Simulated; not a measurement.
The numbers below are computed, except where a source is named.
Species: Es III. Configuration: [Rn] 5f11.

Level of theory: scalar-relativistic Kohn-Sham, SCAN, spin-polarised, spherical densities, finite nucleus; open shells are filled with parallel spins first (spin-orbit coupling, left out, can overturn this in heavy ions); meta-GGA in the generalised Kohn-Sham scheme; Fermi nuclear charge, rms radius 5.85 fm (estimated from 0.836 A^(1/3) + 0.57 fm) (a radial shooting solver on a logarithmic mesh with Libxc functionals).

Energy parts (eV):
| part | energy |
|---|---|
| total | -919714.04 |
| kinetic | 1117734.96 |
| electron-nucleus | -2360149.35 |
| Hartree | 337428.71 |
| exchange-correlation | -14728.36 |

Orbitals (lengths in bohr, moments of r in powers of bohr; <r^-3> diverges for s and p1/2; r(max) is where P^2 peaks):
\begin{tabular}{lrrrrrr}
orbital & occ. & eigenvalue (eV) & <r^-3> & r(max) & <r^2> & <1/r> \\ \hline
1s up & 1 & -139144.8 & - & 0.007062 & 0.0002113 & 140.8 \\
1s down & 1 & -139144.8 & - & 0.007062 & 0.0002113 & 140.8 \\
2s up & 1 & -26828.66 & - & 0.04294 & 0.003123 & 33.29 \\
2s down & 1 & -26828.63 & - & 0.04294 & 0.003123 & 33.29 \\
2p up & 3 & -21663.87 & 65380 & 0.03756 & 0.002916 & 26.56 \\
2p down & 3 & -21663.84 & 65380 & 0.03756 & 0.002916 & 26.56 \\
3s up & 1 & -6957.215 & - & 0.1221 & 0.02002 & 12.18 \\
3s down & 1 & -6956.866 & - & 0.1221 & 0.02002 & 12.18 \\
3p up & 3 & -5542.983 & 16340 & 0.1268 & 0.02218 & 10.32 \\
3p down & 3 & -5542.574 & 16340 & 0.1268 & 0.02217 & 10.32 \\
3d up & 5 & -4448.114 & 1684 & 0.1042 & 0.01863 & 9.470 \\
3d down & 5 & -4447.741 & 1684 & 0.1042 & 0.01862 & 9.470 \\
4s up & 1 & -1865.054 & - & 0.2712 & 0.09096 & 5.329 \\
4s down & 1 & -1864.763 & - & 0.2713 & 0.09096 & 5.329 \\
4p up & 3 & -1403.210 & 4468 & 0.2932 & 0.1083 & 4.599 \\
4p down & 3 & -1402.962 & 4467 & 0.2933 & 0.1083 & 4.598 \\
4d up & 5 & -984.1861 & 426.5 & 0.2958 & 0.1174 & 4.146 \\
4d down & 5 & -983.8795 & 426.5 & 0.2959 & 0.1174 & 4.146 \\
4f up & 7 & -559.1297 & 97.90 & 0.2539 & 0.1118 & 3.804 \\
4f down & 7 & -558.6318 & 97.90 & 0.2539 & 0.1118 & 3.804 \\
5s up & 1 & -438.4412 & - & 0.5536 & 0.3745 & 2.449 \\
5s down & 1 & -436.9092 & - & 0.5532 & 0.3738 & 2.454 \\
5p up & 3 & -291.6184 & 1132 & 0.6197 & 0.4804 & 2.092 \\
5p down & 3 & -289.6962 & 1136 & 0.6188 & 0.4801 & 2.095 \\
5d up & 5 & -148.7651 & 91.29 & 0.6902 & 0.6491 & 1.760 \\
5d down & 5 & -146.7142 & 91.36 & 0.6890 & 0.6509 & 1.760 \\
5f up & 7 & -19.8553 & 10.65 & 0.8483 & 1.581 & 1.185 \\
5f down & 4 & -18.1098 & 10.42 & 0.8520 & 1.650 & 1.171 \\
6s up & 1 & -72.7819 & - & 1.168 & 1.846 & 1.030 \\
6s down & 1 & -71.9126 & - & 1.165 & 1.846 & 1.030 \\
6p up & 3 & -39.7696 & 161.6 & 1.421 & 2.964 & 0.7899 \\
6p down & 3 & -38.7992 & 161.8 & 1.425 & 2.996 & 0.7881 \\
\end{tabular}

The highest occupied level is 5f down at -18.110 eV. The spin density at the nucleus is -58.95 e/bohr^3 (1s -0.02, 2s -3.35, 3s -15.11, 4s 15.29, 5s -58.63, 6s 2.87). The electron density at the nucleus is 1.255e+07 e/bohr^3 (large components only). For comparison, the ionisation energy in NIST's Atomic Spectra Database is 22.7 eV (semi-empirical). In exact Kohn-Sham theory the highest level is minus the ionisation energy, but local and semilocal functionals leave it too shallow, through self-interaction and a potential that decays too fast; potentials with the right tail come closer. Spin moment in Bohr magnetons: 3. Summed over all electrons, <r^2> = 53.32 bohr^2, which gives a Langevin (diamagnetic) susceptibility term of -42.2 x 10^-6 cm^3/mol. The density falls to 0.001 e/bohr^3 at r = 3.52 bohr.

Empty levels of this run are not shown, since the potential may be unsettled where no density lies.

The calculation behind this took 0.44 s of wall time on one thread (processor not recorded).
